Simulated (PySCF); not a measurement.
PySCF was given this input:
```python
from pyscf import gto, scf, mp

mol = gto.M(
    atom='''
C     1.10185095    0.08952401   -1.00660030
C     0.01772599   -0.03721019    0.14273398
C    -1.00138603   -1.09986115   -0.33556832
C    -0.65591332    1.35163878    0.26062417
O     0.67474315   -0.39270925    1.22380168
H     0.60190441    0.38294788   -1.92343626
H     1.83273200    0.83483806   -0.71033671
H     1.59232464   -0.87111037   -1.12521481
H    -1.45005469   -0.80729159   -1.28040919
H    -1.77800021   -1.19526956    0.41962203
H    -0.51269828   -2.06411339   -0.44549336
H     0.07364055    2.09659039    0.56636893
H    -1.10446738    1.64502156   -0.68401894
H    -1.42699176    1.29551237    1.02536770
''',
    basis='6-31g*',
    spin=1,
    verbose=4,
)

mf = scf.UHF(mol)
mf.kernel()

pt = mp.MP2(mf)
pt.kernel()
print('E(MP2) = %.10f' % pt.e_tot)
```

### Question
Estimate the MP2 correlation energy that PySCF with MP2/6-31G* returns for this input.

### Answer
-0.6686 Eh

### Question
Give the SCF-reference <S^2> at the level MP2/6-31G*.

### Answer
0.760

### Question
Estimate the nuclear repulsion energy that MP2/6-31G* returns for this input.

### Answer
190.1548 Eh

### Question
What number of basis functions does MP2/6-31G* give?

### Answer
88

### Question
Give the SCF-reference Mulliken (on the basis functions themselves) charges in atom order at the level MP2/6-31G*.

### Answer
C1 -0.50, C2 0.29, C3 -0.49, C4 -0.49, O5 -0.37, H6 0.18, H7 0.18, H8 0.18, H9 0.16, H10 0.17, H11 0.18, H12 0.18, H13 0.16, H14 0.17

### Question
What SCF-reference dipole moment does MP2/6-31G* give?

### Answer
1.78 D

These values belong to the state on which the SCF converged, which isn't shown to be the lowest.
